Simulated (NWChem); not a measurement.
System: GaNH6O2; SMILES of its parts N.[OH][GaH][OH]

Here is an NWChem input.

```
start job
memory heap 200 mb stack 900 mb global 1100 mb
geometry units angstroms noautoz
  Ga     0.262717     0.048848    -0.426573
  H      0.432868     0.028337    -1.987767
  O      0.490949     1.597347     0.504759
  H      1.220978     1.563732     1.129159
  O      0.628201    -1.425633     0.576576
  H      1.182949    -2.077713     0.140389
  N     -1.786249     0.067955     0.031561
  H     -1.942167    -0.747804     0.625283
  H     -2.485631     0.086375    -0.708295
  H     -1.867447     0.910941     0.603944
end
basis spherical
  * library pcseg-2
end
dft
  xc b3lyp
  iterations 150
  semidirect filesize 400000000
  mulliken
end
task dft energy
```

All runs use the structure optimised with PBE0/def2-SVP.

### Question
What results follow from this input? (B3LYP/pcseg-2.) Quantities: basis functions; energy (Ha); highest occupied level (eV); orbital gap (eV); dipole (D).

### Answer
The number of basis functions is 217, the energy (Ha) is -2133.95 and the highest occupied level (eV) is -7.30. The orbital gap (eV) is 6.80 and the dipole (D) is 3.45.
